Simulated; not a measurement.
Trend from Hf2+ to Rn2+: ionisation energy by Delta-SCF between NIST ground configurations, and size. Method: scalar-relativistic Kohn-Sham, PBE, spin-polarised, spherical densities, point nucleus; open shells are filled with parallel spins first (spin-orbit coupling, left out, can overturn this in heavy ions); computed with a radial shooting solver on a logarithmic mesh with Libxc functionals.

species,configuration,configuration of the ion,IE (eV),NIST (eV),kind,-e(HOMO) (eV),outermost,<r> outermost (bohr)
Hf2+,[Xe] 4f14 5d2,[Xe] 4f14 5d1,22.320,22.55,theory,17.332 (5d),5d,2.10
Ta2+,[Xe] 4f14 5d3,[Xe] 4f14 5d2,24.415,23,theory,19.180 (5d),5d,1.97
W2+,[Xe] 4f14 5d4,[Xe] 4f14 5d3,26.437,26.0,semi-emp.,20.959 (5d),5d,1.86
Re2+,[Xe] 4f14 5d5,[Xe] 4f14 5d4,28.400,27,theory,22.684 (5d),5d,1.77
Os2+,[Xe] 4f14 5d6,[Xe] 4f14 5d5,26.784,25,theory,21.220 (5d),5d,1.72
Ir2+,[Xe] 4f14 5d7,[Xe] 4f14 5d6,29.052,28,theory,23.220 (5d),5d,1.63
Pt2+,[Xe] 4f14 5d8,[Xe] 4f14 5d7,31.222,29,theory,25.136 (5d),5d,1.56
Au2+,[Xe] 4f14 5d9,[Xe] 4f14 5d8,33.314,30,theory,26.984 (5d),5d,1.50
Hg2+,[Xe] 4f14 5d10,[Xe] 4f14 5d9,35.346,34.49,exp.,28.782 (5d),5d,1.44
Tl2+,[Xe] 4f14 5d10 6s1,[Xe] 4f14 5d10,30.369,29.852,exp.,25.804 (6s),6s,2.27
Pb2+,[Hg],[Xe] 4f14 5d10 6s1,32.163,31.937,exp.,27.443 (6s),6s,2.18
Bi2+,[Hg] 6p1,[Hg],23.557,25.571,exp.,19.591 (6p),6p,2.62
Po2+,[Hg] 6p2,[Hg] 6p1,26.095,27,semi-emp.,21.858 (6p),6p,2.47
At2+,[Hg] 6p3,[Hg] 6p2,28.501,26.58,semi-emp.,24.014 (6p),6p,2.34
Rn2+,[Hg] 6p4,[Hg] 6p3,28.525,29,semi-emp.,24.094 (6p),6p,2.25

Reference values: NIST Atomic Spectra Database (exp. = measured, semi-emp. = semi-empirical, theory = theoretical value adopted there). Open shells are spherical and high-spin; term and fine-structure splittings are not resolved. Spin-orbit splitting is averaged out at the scalar-relativistic level.

Cost: 30 timed runs behind this needed 0.27 to 0.34 s of wall time each (median 0.3 s), on one thread (processor not recorded).
